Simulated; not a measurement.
Reactions of `CC(C)Cc1ccccc1`.

Isolated molecules relaxed with PBE0-D4/def2-TZVP; ΔE leaves out vibrations. CCSD(T)/CBS is the MP2 limit (def2-TZVPP, def2-QZVPP) plus CCSD(T) − MP2 in def2-TZVPP, frozen cores. This one scheme is used for every species, atoms too. DFT in def2-TZVPP. Open shells (•) are unrestricted, without spin–orbit coupling. Spin–orbit coupling would lower the free atoms: a little for C. One conformer a species, not always the lowest.

| reaction | CCSD(T)/CBS(def2) (kJ/mol) |
| --- | --- |
| `CC(C)Cc1ccccc1` + H–F → `FCc1ccccc1` + `CCC` | ? |
| `CC(C)Cc1ccccc1` + `[NH2][Al]([F])[F]` → `CC(C)[NH][Al]([F])[F]` + `Cc1ccccc1` | 37 |
| `CC(C)Cc1ccccc1` + H₂ → `Cc1ccccc1` + `CCC` | -48 |
| `CC(C)Cc1ccccc1` + H₂O → `CC(C)CO` + `c1ccccc1` | ? |
| `CC(C)Cc1ccccc1` + `CCS` → `CCSc1ccccc1` + `CC(C)C` | 5 |
| `CC(C)Cc1ccccc1` + H₂ → `CC(C)C` + `c1ccccc1` | -46 |
| `CC(C)Cc1ccccc1` + `CC(C)(C)O` → `CC(C)OC(C)(C)C` + `Cc1ccccc1` | 38 |
| `CC(C)Cc1ccccc1` → 10 C• + 14 H• | ? |
| `CC(C)Cc1ccccc1` + `CC(=O)CC=O` → `CC(=O)CC(=O)c1ccccc1` + `CC(C)C` | -36 |

Task: Fill in the missing values. (Best estimate.)

Result: Computed: `CC(C)Cc1ccccc1` + H–F → `FCc1ccccc1` + `CCC`: +63.3 kJ/mol; `CC(C)Cc1ccccc1` + H₂O → `CC(C)CO` + `c1ccccc1`: +61.4 kJ/mol; `CC(C)Cc1ccccc1` → 10 C• + 14 H•: +10651.0 kJ/mol.

Largest T1 diagnostic: 0.015, for `CC(=O)CC=O`.

Wall times of runs on species here (2 to 15 atoms): CCSD(T)/def2-QZVPP single point (3 runs), 0.15 to 1.4 s each on 2 threads; PBE0-D4/def2-TZVP vibrational analysis (10 runs), 0.15 s to 10 min each on 2 to 4 threads, plus one NVIDIA H100 GPU for one of the runs. They ran on various AMD EPYC, Arm Neoverse and Intel Xeon processors (where recorded). Some hosts and some GPUs were shared, so the times are rough. The program was a development build.
